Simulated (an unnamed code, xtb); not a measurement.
One start, two levels: C2H8F2Si2 (intended: SMILES C[Si@@H](F)[Si@@H](C)F), all coordinates scaled by 1.20.

```xyz
14

C      0.1463     2.0357    -2.1513
Si    -0.1293     1.3326    -0.0431
F     -1.9905     1.8092     0.5913
Si     0.1918    -1.3247     0.0539
C     -0.0901    -2.0285     2.1611
F     -1.1758    -2.2120    -1.1444
H     -0.7552     1.4490    -2.9358
H     -0.0124     3.3564    -2.2024
H      1.3703     1.7188    -2.5675
H      1.0660     2.1064     0.9987
H      1.8161    -1.7398    -0.4952
H      0.8089    -1.4416     2.9482
H     -1.3156    -1.7124     2.5740
H      0.0693    -3.3491     2.2124
```
Charge 0, spin multiplicity 1.

With GFN2-xTB in xtb the first stationary point (very flat minimum (lowest mode 14 cm⁻¹; its symmetry is not resolved)) lies 201.1 kcal/mol below the start; the intended bonds are there; point group C2.

What does PBE0/def2-TZVP, restricted in the unnamed code give from the same start?

The same connectivity: the first stationary point (minimum) lies 227.4 kcal/mol below the start; the intended bonds are there; point group C2.
Bond lengths (Å): C1–Si2 1.860, C1–H7 1.092, C1–H8 1.093, C1–H9 1.094, Si2–F3 1.613, Si2–Si4 2.357, Si2–H10 1.491, Si4–C5 1.860, Si4–F6 1.613, Si4–H11 1.491, C5–H12 1.094, C5–H13 1.092, C5–H14 1.093; angles (°): Si2–C1–H7 111.2, Si2–C1–H8 110.7, Si2–C1–H9 110.1, H7–C1–H8 108.6, H7–C1–H9 108.1, H8–C1–H9 108.1, C1–Si2–F3 108.8, C1–Si2–Si4 113.4, C1–Si2–H10 110.2, F3–Si2–Si4 108.5, F3–Si2–H10 106.4, Si4–Si2–H10 109.3, Si2–Si4–C5 113.4, Si2–Si4–F6 108.5 (the first ones only).  Bonds are judged by distance (1.2 times the sum of covalent radii, 1.32 for bridging hydrogen, 1.5 where pieces are held stiffly; atoms across a flat four-ring of two O, N, S or halogen bridges, and doubly bridged s-block atoms, are not joined).
